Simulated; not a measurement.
Input (CCSD(T)/def2-SVPD):

Input:
```yaml
crystal:
  periodic: [false, false, false]
  atoms:
    - {symbol: Li, position_ang: [-0.00000000, -0.00000000, -1.71438741]}
    - {symbol: Cl, position_ang: [0.00000000, 0.00000000, 0.30253895]}
basis:
  gaussian:
    orbitals: def2-SVPD
total_charge: 1
magnetization: {spin_polarized: true, initial_magnetization: 1}
correlation: {method: ccsd_t, electrons: outside_noble_gas}
```

End of the output:

```
integrals: 0.01 GiB planned
412 factors; integrals over basis functions are off by at most 2.6e-4 eV
mean field: 0.08 GiB planned
mean field evaluation 1: about -12695.0439 eV, gradient 1.2e1 eV
mean field evaluation 2: about -12695.0753 eV, gradient 1.2e1 eV
mean field evaluation 4: about -12695.8063 eV, gradient 6.2e-1 eV
mean field evaluation 8: about -12695.8155 eV, gradient 3.3e-3 eV
mean field evaluation 16: about -12695.8116 eV, gradient 6.8e-1 eV
mean field evaluation 32: about -12695.0401 eV, gradient 2.7e-3 eV
mean field evaluation 64: about -12695.0373 eV, gradient 4.7e-1 eV
mean field evaluation 96: about -12695.0390 eV, gradient 2.9e-1 eV
mean field evaluation 128: about -12694.9858 eV, gradient 9.2e0 eV
mean field -12695.81549164 eV, -466.5626137850 hartree, gradient 2.5e-6 eV, S^2 0.756973; 9 other end points of the search recorded, 0 dependent functions left out
determinant -12695.81549164 eV, -466.5626137850 hartree, with singles and doubles -12699.53133086 eV, -466.6991683576 hartree
determinant -12695.04011509 eV, -466.5341192222 hartree, with singles and doubles -12698.80104756 eV, -466.6723309415 hartree
6 core orbitals not correlated
reference -12695.81549164 eV, -466.5626137850 hartree; 4, 3 occupied and 29, 30 virtual orbitals, 412 factors
second order -3.23868529 eV of doubles, -0.00000000 eV of singles
coupled cluster: 0.08 GiB planned
cycle   1  -3.71664382 eV  change   -7.7e-2 eV  update   1.2e-2
cycle   2  -3.72184746 eV  change   -5.2e-3 eV  update   3.4e-3
cycle   3  -3.72299272 eV  change   -1.1e-3 eV  update   1.3e-3
cycle   4  -3.72310630 eV  change   -1.1e-4 eV  update   3.3e-4
cycle   5  -3.72311237 eV  change   -6.1e-6 eV  update   1.2e-4
cycle   6  -3.72312885 eV  change   -1.6e-5 eV  update   4.2e-5
cycle   7  -3.72313144 eV  change   -2.6e-6 eV  update   1.2e-5
cycle   8  -3.72312987 eV  change    1.6e-6 eV  update   3.9e-6
perturbative correction -0.05512195 eV, -0.0020256943 hartree
Total energy: -12699.59374346 eV, -466.7014619782 hartree
```

This state (charge 1, doublet) is run at the relaxed geometry of the species with charge 0 and multiplicity 1.
